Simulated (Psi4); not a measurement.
C₅H₉N, singlet, at a GFN2-xTB geometry.

Psi4 was given this input:
```
memory 2 GB

molecule {
0 1
N     2.25375872   -0.56847072    0.34940907
C     1.29372406   -0.34146850   -0.71826413
C    -0.04864543   -0.01283792   -0.16885864
C    -0.57885339    0.13972535    1.04385107
C    -1.95203285    0.47004362    0.52484016
C    -1.33879875    0.29583261   -0.88833716
H     3.17888805   -0.72870157   -0.03366272
H     2.29941620    0.24540124    0.95295967
H     1.58992246    0.46684839   -1.41620060
H     1.22497690   -1.26353274   -1.30909944
H    -0.20129532    0.05311235    2.04531618
H    -2.73067906   -0.24866022    0.77601717
H    -2.30743110    1.47546012    0.74773732
H    -1.75363553   -0.52616269   -1.46935264
H    -1.32883548    1.19775906   -1.49896612
}

set {
  basis sto-3g
  freeze_core true
}

energy('mp2')
print_variables()
```

Problem. Estimate the nuclear repulsion energy that MP2/STO-3G run with Psi4 returns for this input.

Solution. 229.6269 Eh

Problem. Predict the total energy from MP2/STO-3G.

Solution. -246.2483 Eh

Problem. What is the computed MP2 correlation energy (MP2/STO-3G)?

Solution. -0.3148 Eh
